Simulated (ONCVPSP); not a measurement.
**rubidium (Rb) ONCV: all-electron and pseudo phase curves**

Rb, optimised norm-conserving Vanderbilt (ONCV), made with ONCVPSP 4.0.1 (PBE, scalar-relativistic). Core [Kr], reference 5s1. Waves: 5s: rc 3.86 bohr, ncon 3, nbas 7, qcut 1.8 1/bohr, 2 projectors, debl 3.3 Ha; p scattering state at 0.25 Ha: rc 3.58 bohr, ncon 4, nbas 7, qcut 2.5 1/bohr, 2 projectors, debl 1.8 Ha; d scattering state at 0.27 Ha: rc 3.58 bohr, ncon 4, nbas 7, qcut 2.6 1/bohr, 2 projectors, debl 2.5 Ha. Local part: polynomial inside 2.68 bohr (lpopt 5, dvloc0 0 Ha). Core correction: none.

The phase is arctan(r·R′/R) of the radial function R(r), unwrapped; energies in Ha, scanned from -2 to 5 Ha. A pole is an energy at which the radial function vanishes at the test radius. The pseudo phase is shifted by a multiple of π to meet the all-electron one at the reference energy, and phase errors are pseudo minus all-electron; the curves can meet again beyond the range given. Levels narrower than the energy grid can be missing from the lists of poles. n/a: not evaluated, since a narrow level or a reset projector energy made the automatic matching unsafe.

**Question.** For each channel, where are the poles, and over which energies does the pseudopotential scatter like the atom?

**Answer.**

```csv
channel,radius (bohr),reference energy (Ha),"poles, all-electron","poles, pseudo",unbroken range about the reference energy with phases within 0.05 rad,phase error 1 Ha above the reference energy (rad)
s,3.93,-0.08,"0.48, 2.44","0.43, 1.45, 2.84, 4.38",n/a,n/a
p,3.64,0.25,"-0.56, 1.05, 3.48","0.96, 2.15, 3.67",0.1 to 1.6,-0.034
d,3.64,0.27,"0.30, 1.80, 4.26","0.31, 2.86",0.2 to 0.4,+2.767
```

Note: no bound ghost flagged; GHOST(+) flagged for p at 58.7 eV, d at 77.5 eV, d at 293.7 eV.

Phases in the s channel:

```json
{"E (Ha)": "-1.98", "all-electron": "1.415", "pseudo": "-1.720"}
{"E (Ha)": "-1.62", "all-electron": "1.391", "pseudo": "-1.740"}
{"E (Ha)": "-1.26", "all-electron": "1.342", "pseudo": "-1.772"}
{"E (Ha)": "-0.90", "all-electron": "-1.833", "pseudo": "-1.830"}
{"E (Ha)": "-0.54", "all-electron": "-1.985", "pseudo": "-1.977"}
{"E (Ha)": "-0.18", "all-electron": "-2.968", "pseudo": "-2.963"}
{"E (Ha)": "0.18", "all-electron": "-4.508", "pseudo": "-4.506"}
{"E (Ha)": "0.54", "all-electron": "-4.741", "pseudo": "-4.808"}
{"E (Ha)": "0.90", "all-electron": "-4.933", "pseudo": "-7.637"}
{"E (Ha)": "1.26", "all-electron": "-6.327", "pseudo": "-7.819"}
{"E (Ha)": "1.62", "all-electron": "-7.629", "pseudo": "-7.878"}
{"E (Ha)": "1.98", "all-electron": "-7.774", "pseudo": "-7.925"}
{"E (Ha)": "2.34", "all-electron": "-7.840", "pseudo": "-7.998"}
{"E (Ha)": "2.70", "all-electron": "-7.893", "pseudo": "-10.732"}
{"E (Ha)": "3.06", "all-electron": "-7.963", "pseudo": "-11.098"}
{"E (Ha)": "3.42", "all-electron": "-8.166", "pseudo": "-11.293"}
{"E (Ha)": "3.78", "all-electron": "-10.378", "pseudo": "-13.543"}
{"E (Ha)": "4.14", "all-electron": "-10.838", "pseudo": "-14.059"}
{"E (Ha)": "4.50", "all-electron": "-10.922", "pseudo": "-14.167"}
{"E (Ha)": "4.86", "all-electron": "-10.964", "pseudo": "-14.271"}
```

Run time: the ONCVPSP run behind this took 3.5 s of wall time on one thread (processor not recorded).
